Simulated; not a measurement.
**Question.** Name a neutral molecule of C, S, Si and H with HOMO energy (PBE0/def2-TZVPP) between -7.15 and -6.85 eV and LUMO energy (PBE/def2-TZVPP) between -1.40 and -1.10 eV (PBE0-D4/def2-TZVP geometry).

**Answer.** `CC1[SiH2]S1` (-6.93 eV, -1.20 eV); `C1[SiH2]S1` (-6.98 eV, -1.22 eV); `SC1=C[SiH2]1` (-6.89 eV, -1.25 eV); `C#CS[SiH3]` (-6.97 eV, -1.24 eV); `C=C(C)S[SiH3]` (-7.04 eV, -1.38 eV); `[SiH3]C1[SiH2]S1` (-7.01 eV, -1.40 eV). Other molecules can fit too; these were computed, each in one conformer that needn't be the lowest.

Wall times of runs on species here: PBE0-D4/def2-TZVP vibrational analysis (5 runs), 1.8 to 4.1 min each. They ran on 2 threads of various AMD EPYC, Arm Neoverse and Intel Xeon processors. Shared hosts; development build.
